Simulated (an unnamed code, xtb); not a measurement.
# Two structures of CAuFO

Structure I: `O=[C](F)[Au]`, a singlet. Structure II: a singlet given by its coordinates. Both are isolated molecules in the gas phase, relaxed with PBE0-D3(BJ)/def2-SVP.

I (Å):

```xyz
4

C     0.4270    3.3185   -2.9176
Au   -1.5359    3.2836   -3.1936
F     1.0646    2.7504   -3.9420
O     1.0010    3.7673   -1.9935
```

II (Å):

```xyz
4

C     0.0000    0.0000   -1.1251
Au    0.0000    0.0000    0.7352
F     0.0000    0.0000    2.6480
O     0.0000    0.0000   -2.2581
```

Close contacts (Å): C1–Au2 1.86, C1–O4 1.13, Au2–F3 1.91.

Runs give these differences E(II) − E(I): GFN2-xTB −4.6 kcal/mol; r2SCAN-D4/def2-SVP −18.6 kcal/mol (at GFN2-xTB geometries).

Question: Estimate E(II) − E(I) at the level CCSD(T)/def2-TZVPP.

Answer: Calculated at CCSD(T)/def2-TZVPP: E(II) − E(I) = −29.1 kcal/mol, so structure II lies lower.

The same difference at several levels:

```csv
level,geometry,E(II) − E(I) (kcal/mol),departure from the last row (kcal/mol),"job, with rough time for the two"
GFN2-xTB,GFN2-xTB,−4.6,+24.4,optimisation
r2SCAN-D4/def2-SVP,GFN2-xTB,−18.6,+10.5,"single point, 9 s"
PBE0-D3(BJ)/def2-SVP,PBE0-D3(BJ)/def2-SVP,−15.5,+13.6,"optimisation, 54 s"
HF/def2-TZVPP,PBE0-D3(BJ)/def2-SVP,−25.4,+3.7,part of the CCSD(T) run
MP2/def2-TZVPP,PBE0-D3(BJ)/def2-SVP,−35.0,−6.0,part of the CCSD(T) run
CCSD(T)/def2-TZVPP,PBE0-D3(BJ)/def2-SVP,−29.1,,"single point, 3 min"
```

None of the levels shown reverses the order. The largest departure from CCSD(T)/def2-TZVPP is that of GFN2-xTB, 24.4 kcal/mol.

With harmonic frequencies from PBE0-D3(BJ)/def2-SVP (ideal gas, rigid rotor, one conformer each, 298.15 K, 1 atm): the zero-point term adds −0.5 kcal/mol; ΔH is −29.2 and ΔG −28.2 kcal/mol.

The T1 diagnostic of structure I is large, so the coupled-cluster value is less sure. The correlated steps freeze 3 core orbitals; the last core shell of Au is correlated, in a basis made for valence electrons. Atoms past krypton carry core potentials in the def2 sets and no spin–orbit term is included. Run with the unnamed code, xtb 6.7.1; the last row on 1 thread of AMD EPYC (Zen 3) on a shared host.

Wall times with 4 atoms in the input: unnamed code (8 runs), 4.2 s to 2 min each. They ran on one thread of AMD EPYC (Zen 3). The times give a sense of scale. The machines were shared, so the times are rough. The unnamed code was a development build.
